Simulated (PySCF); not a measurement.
C$_{5}$H$_{6}$, charge -1, doublet, geometry from GFN2-xTB (a state made from the parent by changing its charge; the spin is typed, not shown lowest) (in this run its highest filled SCF level lies above zero, so its values depend strongly on the basis, on diffuse functions most of all). Base run: SVWN5/6-31G (PySCF).

PySCF was given this input:
```python
from pyscf import gto, scf, dft

mol = gto.Mole()
mol.atom = '''
    C    -0.990146    0.717108   -0.179866
    C     0.333254    1.144200   -0.138353
    C     1.229357   -0.030008    0.099822
    C     0.250729   -1.158455    0.185771
    C    -1.039772   -0.667558    0.015041
    H    -1.850240    1.361268   -0.339157
    H     0.697339    2.157593   -0.255533
    H     1.859936    0.078021    1.027840
    H     1.995329   -0.172127   -0.714799
    H     0.541602   -2.187835    0.356133
    H    -1.944494   -1.268640    0.031031
'''
mol.basis = '6-31g'
mol.charge = -1
mol.spin = 1
mol.verbose = 4
mol.build()

mf = dft.UKS(mol)
mf.xc = 'lda,vwn'
mf.kernel()
```

The base run was repeated with changes; each row names its change, and settings that it needs were set with it.

| change | E (Eh) | HOMO (eV) | <S^2> | core-seconds (rough) | outcome |
|---|---|---|---|---|---|
| base | -192.17735 | 4.68 | 0.752 | 6 | converged |
| functional = pw6b95 | -194.24316 | 3.69 | 0.761 | 10 | converged |
| functional = pw91,pw91 | -193.90612 | 4.67 | 0.754 | 8 | converged |
| functional = b97m_v | - | - | - | - | cut at the time limit |
| functional = b3lyp; dispersion = d3bjm | -194.00723 | 3.94 | 0.760 | 8 | converged |
| functional = hse06 | -193.76795 | 4.09 | 0.763 | 40 | converged |
| functional = blyp | -193.88195 | 4.89 | 0.754 | 9 | converged |
| functional = r2scan | -193.86765 | 4.46 | 0.761 | 20 | converged |
| functional = hf | -192.62367 | 1.36 | 0.862 | 2 | converged |
| functional = bp86 | -193.99075 | 4.59 | 0.754 | 10 | converged |
| functional = pbe0 | -193.75237 | 3.70 | 0.763 | 10 | converged |
| functional = mn12l | -193.77948 | 4.57 | 0.756 | 20 | converged |
| functional = wb97x_v | - | - | - | - | cut at the time limit |

Totals shift with the method and basis; they matter in differences.

Open shells are given as the SCF converged; they aren't shown to be the lowest states, and a large step between rows can be another state.
